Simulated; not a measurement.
```yaml
crystal:
  periodic: [false, false, false]
  atoms:
    - {symbol: O, position_ang: [-3.990089, -0.636473, -3.098995]}
    - {symbol: S, position_ang: [-2.952886, -0.941285, -1.845058]}
    - {symbol: O, position_ang: [-2.451306, -2.526601, -1.647413]}
    - {symbol: O, position_ang: [-1.666073, 0.162063, -1.727924]}
    - {symbol: C, position_ang: [-4.064172, -0.507335, -0.153380]}
    - {symbol: C, position_ang: [-4.681173, -1.616340, 0.772936]}
    - {symbol: F, position_ang: [-4.478947, -3.076600, 0.519844]}
    - {symbol: C, position_ang: [-5.486516, -1.234978, 2.071793]}
    - {symbol: F, position_ang: [-5.992300, -2.310917, 2.989801]}
    - {symbol: C, position_ang: [-5.737615, 0.272551, 2.430230]}
    - {symbol: F, position_ang: [-6.494756, 0.639539, 3.669847]}
    - {symbol: C, position_ang: [-5.155544, 1.397981, 1.499116]}
    - {symbol: F, position_ang: [-5.387755, 2.841368, 1.840501]}
    - {symbol: C, position_ang: [-4.351619, 0.997649, 0.208919]}
    - {symbol: F, position_ang: [-3.829800, 2.120754, -0.638657]}
    - {symbol: C, position_ang: [1.047703, 5.218040, -0.146408]}
    - {symbol: C, position_ang: [-0.135814, 4.419866, -0.806902]}
    - {symbol: C, position_ang: [-0.102206, 2.852162, -0.880391]}
    - {symbol: C, position_ang: [1.136218, 2.081170, -0.266347]}
    - {symbol: P, position_ang: [1.190402, 0.041270, -0.337717]}
    - {symbol: C, position_ang: [-0.210136, -0.746018, 0.901206]}
    - {symbol: C, position_ang: [-0.950552, 0.214890, 1.911734]}
    - {symbol: C, position_ang: [-1.866482, -0.394274, 3.029916]}
    - {symbol: C, position_ang: [-2.065459, -1.950810, 3.128600]}
    - {symbol: C, position_ang: [-1.338743, -2.900680, 2.111293]}
    - {symbol: C, position_ang: [-0.396352, -2.307745, 1.005649]}
    - {symbol: C, position_ang: [2.956519, -0.523222, 0.561017]}
    - {symbol: C, position_ang: [3.032548, -0.529960, 2.140862]}
    - {symbol: C, position_ang: [4.369140, -0.924975, 2.861810]}
    - {symbol: C, position_ang: [5.633857, -1.327188, 2.017048]}
    - {symbol: C, position_ang: [5.557432, -1.335271, 0.447832]}
    - {symbol: C, position_ang: [4.224570, -0.934827, -0.282763]}
    - {symbol: C, position_ang: [1.356999, -0.565374, -2.270298]}
    - {symbol: C, position_ang: [2.268833, 0.330832, -3.197488]}
    - {symbol: C, position_ang: [2.541895, -0.112941, -4.679800]}
    - {symbol: C, position_ang: [1.906488, -1.439637, -5.231633]}
    - {symbol: C, position_ang: [0.983112, -2.313351, -4.305637]}
    - {symbol: C, position_ang: [0.698809, -1.885568, -2.822877]}
    - {symbol: C, position_ang: [2.329625, 2.877500, 0.395862]}
    - {symbol: C, position_ang: [2.280594, 4.446748, 0.449987]}
    - {symbol: H, position_ang: [1.010220, 6.449394, -0.096462]}
    - {symbol: H, position_ang: [-1.106259, 5.019782, -1.273222]}
    - {symbol: H, position_ang: [-1.023460, 2.208904, -1.394222]}
    - {symbol: H, position_ang: [-0.814657, 1.434593, 1.822836]}
    - {symbol: H, position_ang: [-2.443312, 0.356349, 3.817576]}
    - {symbol: H, position_ang: [-2.811465, -2.424679, 3.987326]}
    - {symbol: H, position_ang: [-1.513862, -4.117823, 2.166397]}
    - {symbol: H, position_ang: [0.189364, -3.066554, 0.236277]}
    - {symbol: H, position_ang: [2.039483, -0.235195, 2.808591]}
    - {symbol: H, position_ang: [4.419175, -0.928111, 4.093265]}
    - {symbol: H, position_ang: [6.680224, -1.644995, 2.586020]}
    - {symbol: H, position_ang: [6.541002, -1.662452, -0.219004]}
    - {symbol: H, position_ang: [4.170043, -0.954819, -1.512618]}
    - {symbol: H, position_ang: [2.750600, 1.383639, -2.773952]}
    - {symbol: H, position_ang: [3.242198, 0.593067, -5.407663]}
    - {symbol: H, position_ang: [2.112306, -1.781806, -6.397869]}
    - {symbol: H, position_ang: [0.442516, -3.328555, -4.747555]}
    - {symbol: H, position_ang: [-0.121445, -2.518333, -2.155148]}
    - {symbol: H, position_ang: [3.295892, 2.278480, 0.868783]}
    - {symbol: H, position_ang: [3.212967, 5.067103, 0.964532]}
basis:
  gaussian: {orbitals: STO-3G}
hamiltonian: {xc: {name: wPBEh}}
scf: {omitted_lower_state_checks: [starts]}
output: {forces: true}
```

```sh
$ dft run in.yaml --threads 2 --pin off --events-out ev --progress --plain --max-ram 32768MiB --backend cuda --devices 0, --max-vram 18GiB
```

It prints (some lines left out):

```
Functional definition: wPBEh
3203 factors; integrals over basis functions are off by at most 4.6e-5 eV
338 factors; integrals over basis functions are off by at most 1.9e-7 eV
mean field evaluation 1: about -70283.9560 eV, gradient 7.4e1 eV
mean field evaluation 2: about -69685.5552 eV, gradient 2.3e2 eV
mean field evaluation 4: about -70294.3022 eV, gradient 4.9e1 eV
mean field evaluation 8: about -70303.7689 eV, gradient 1.2e1 eV
mean field evaluation 16: about -70303.8467 eV, gradient 2.4e-1 eV
mean field -70303.84694383 eV, -2583.6187215266 hartree, gradient 6.0e-5 eV, S^2 0.000000; 0 other end points of the search recorded, 0 dependent functions left out
reference -70303.84701279 eV, -2583.6187240609 hartree; 150, 150 occupied and 78, 78 virtual orbitals, 3203 factors
Total energy: -70303.84701279 eV, -2583.6187240609 hartree
Atom 0 force     0.578738    -0.160060     0.654963 eV/Å
Atom 1 force     0.918129    -0.235506    -0.993211 eV/Å
Atom 2 force     0.133231     0.976208    -0.122414 eV/Å
Atom 3 force    -0.132867    -0.306618     0.209329 eV/Å
Atom 4 force    -3.064651     1.304523     4.274161 eV/Å
Atom 5 force    -0.006006     0.964527     0.613655 eV/Å
Atom 6 force    -0.579379     4.967813     0.702480 eV/Å
Atom 7 force     0.113058     0.258491     0.024564 eV/Å
Atom 8 force     1.613192     3.613170    -3.033265 eV/Å
Atom 9 force     0.404736    -0.114348    -0.351058 eV/Å
Atom 10 force     2.524401    -1.232478    -4.130899 eV/Å
Atom 11 force    -0.107570    -0.358854    -0.039217 eV/Å
Atom 12 force     0.739563    -4.802473    -1.098136 eV/Å
Atom 13 force    -0.259867    -0.552046     0.800789 eV/Å
Atom 14 force    -1.659851    -3.908795     2.783916 eV/Å
Atom 15 force     0.082502    -2.295602    -0.092017 eV/Å
Atom 16 force     1.745635    -1.088845     0.849737 eV/Å
Atom 17 force     1.846133     0.985832     1.079667 eV/Å
Atom 18 force    -0.042344     3.197381     0.141070 eV/Å
Atom 19 force     0.341898     0.170458     0.447515 eV/Å
Atom 20 force    -1.566260    -1.084747     2.306685 eV/Å
Atom 21 force    -0.294094    -2.006561     0.341624 eV/Å
Atom 22 force     1.025808    -1.313235    -1.632587 eV/Å
Atom 23 force     1.227119     0.816067    -1.678164 eV/Å
Atom 24 force     0.231223     2.287081    -0.190299 eV/Å
Atom 25 force    -1.025190     1.042055     1.340943 eV/Å
Atom 26 force     2.732836    -0.704606     1.547197 eV/Å
Atom 27 force     1.721235    -0.542012    -1.153067 eV/Å
Atom 28 force    -0.120957    -0.073151    -2.303030 eV/Å
Atom 29 force    -1.977258     0.547678    -1.076668 eV/Å
Atom 30 force    -1.839159     0.548797     1.262070 eV/Å
Atom 31 force     0.037882     0.004501     2.141281 eV/Å
Atom 32 force     0.729976    -0.756945    -2.990760 eV/Å
Atom 33 force    -0.778816    -1.746095    -0.864897 eV/Å
Atom 34 force    -1.442058    -1.277843     1.366291 eV/Å
Atom 35 force    -0.432468     0.730940     2.099161 eV/Å
Atom 36 force     0.765852     1.987256     0.750199 eV/Å
Atom 37 force     1.023526     1.383029    -1.499499 eV/Å
Atom 38 force    -1.678046     1.053083    -0.830770 eV/Å
Atom 39 force    -1.767429    -1.191421    -0.965892 eV/Å
Atom 40 force     0.120805    -4.010883    -0.164621 eV/Å
Atom 41 force     3.163517    -1.946802     1.513336 eV/Å
Atom 42 force     2.554481     1.461383     1.526902 eV/Å
Atom 43 force    -0.386918    -3.924247     0.256134 eV/Å
Atom 44 force     1.867970    -2.420060    -2.582118 eV/Å
Atom 45 force     2.448398     1.550922    -2.783029 eV/Å
Atom 46 force     0.603009     3.941714    -0.179337 eV/Å
Atom 47 force    -1.882172     2.474745     2.447690 eV/Å
Atom 48 force     3.181333    -0.934772    -2.182698 eV/Å
Atom 49 force    -0.169075     0.014312    -4.008467 eV/Å
Atom 50 force    -3.408010     1.041538    -1.855271 eV/Å
Atom 51 force    -3.205677     1.071632     2.162578 eV/Å
Atom 52 force     0.127576     0.100038     3.931757 eV/Å
Atom 53 force    -1.565855    -3.427701    -1.323456 eV/Å
Atom 54 force    -2.272810    -2.295427     2.386306 eV/Å
Atom 55 force    -0.665841     1.110684     3.803690 eV/Å
Atom 56 force     1.769634     3.293922     1.445164 eV/Å
Atom 57 force     2.119731     1.984506    -1.889683 eV/Å
Atom 58 force    -3.127126     1.863236    -1.526108 eV/Å
Atom 59 force    -3.035369    -2.035387    -1.670216 eV/Å
Dipole moment:     3.284848     0.502732     0.621978 e Å
Checks for a lower state left out: starts
```

Hardware: 2 threads of AMD EPYC 7R13 on a shared host and a share (18 GiB) of an NVIDIA H100 80GB HBM3. Wall time 9 s, peak host memory 1.8 GiB.
